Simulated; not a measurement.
`[CH3][In]([SH])[SH]` + H₂S → `[SH][In]([SH])[SH]` + CH₄  (ligand exchange at the In–C bond)

Gas-phase electronic energies from the program, PBE0-D4/def2-TZVP geometries. CBS: MP2 limit from def2 TZ/QZ plus the TZ coupled-cluster correction, frozen cores. This one scheme is used for every species. Elements past krypton have def2 core potentials. For In outer-core shells are correlated without core-valence functions, which leaves a few kJ/mol of doubt a bond. One conformer a species, not always the lowest.

```csv
species,CCSD(T)/CBS(def2) energy (Eh)
`[CH3][In]([SH])[SH]`,-1026.49942
H₂S,-398.97279
`[SH][In]([SH])[SH]`,-1385.05030
CH₄,-40.46206
```

(1) Work out ΔE.

Largest T1 diagnostic among the species: 0.014.

Results:

(1) ΔE = (-1385.05030) + (-40.46206) − (-1026.49942) − (-398.97279) = -0.04015 Eh = -105.4 kJ/mol.

Leaving LDA and LC-ωPBE aside and taking each functional with its dispersion term where it has one, the values, not all of them listed here, spread over 9.3 kJ/mol, from B97M-V to ωB97M-V. LDA lies +4.0 kJ/mol from PBE without D4. From BLYP to BHLYP (50 % exact exchange), in def2-TZVPP and without D4, ΔE moves by −4.7 kJ/mol.

Wall-clock times of runs on species here (3 to 9 atoms): PBE0-D4/def2-TZVPP single point (4 runs), 0.25 to 3.8 s each; PBE0-D4/def2-TZVP vibrational analysis (4 runs), 1.7 s to 2.8 min each. They ran on 2 to 4 threads of Intel Xeon Platinum 8375C or Intel Xeon Platinum 8488C (where recorded). Some hosts were shared, so the times are rough. The program was a development build.
